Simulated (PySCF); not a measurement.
## Telling isomers of C2H9FOSi3 apart by NMR

PySCF 2.14 calculation with GFN2-xTB geometry and PBE0/pcSseg-1 with gauge-including orbitals; rapidly exchanging positions averaged, a single conformation, non-relativistic, gas phase.

Chemical shifts δ = σref − σ; TMS for ¹H (σ = 31.72 ppm), ¹³C (σ = 186.93 ppm), all at this level. Splittings of carbon signals by F and P are missing where no couplings were computed. Where no couplings were computed, multiplicities follow the n + 1 count of equivalent neighbours, and m marks all less simple cases (inequivalent or close neighbours, rings, F or P nearby). Shifts are as computed. Against solution values, carbons near 30 ppm lie about +3 ppm off and those near 130 ppm about +5 ppm. Of 1309 compounds with measured shifts, 239 miss one by over three times the rms of a fit or turn the order of signals round; such compounds aren't used in these exercises.

(1) Tabulate the signals of `F/C([SiH3])=C\[SiH2]O[SiH3]`, `C=C[SiH2]O[SiH2][SiH2]F` and their relative energies.

(2) What is the quickest way to tell F/C([SiH3])=C\[SiH2]O[SiH3] from C=C[SiH2]O[SiH2][SiH2]F?

## Answers

(1) 
```tsv
SMILES	carbon types	δC	δH	E rel. (kcal/mol)
F/C([SiH3])=C\[SiH2]O[SiH3]	1×C 1×CH	185.6, 130.6	5.83 (m, 1H), 5.59 (d, 2H), 5.17 (s, 3H), 4.18 (m, 3H)	34.6
C=C[SiH2]O[SiH2][SiH2]F	1×CH 1×CH2	143.0, 141.2	6.55 (m, 1H), 6.17 (m, 1H), 6.14 (m, 1H), 5.74 (m, 2H), 5.69 (m, 2H), 5.19 (d, 2H)	0.0
```

Energies are electronic energies at PBE0/pcSseg-1 on these geometries, without zero-point or thermal terms, each for the one conformer computed, which needn't be the lowest.

(2) Both give the same number of carbon signals, but DEPT or the intensities differ. The first has a fully substituted alkene carbon (C) at 185.6 ppm, the second a terminal =CH2 carbon at 141.2 ppm. Their most deshielded carbons lie at 185.6 and 143.0 ppm. In the proton spectra the most deshielded non-exchanging signals are 5.83 (m, 1H) and 6.55 (m, 1H).

Of two timed runs behind this (PBE0/pcSseg-1 NMR shielding; inputs of 16 atoms), the shorter took 30 s of wall time and the longer 54 s, on one thread of Arm Neoverse N1 or Arm Neoverse V2. The hosts were shared with other jobs, which can slow a run.
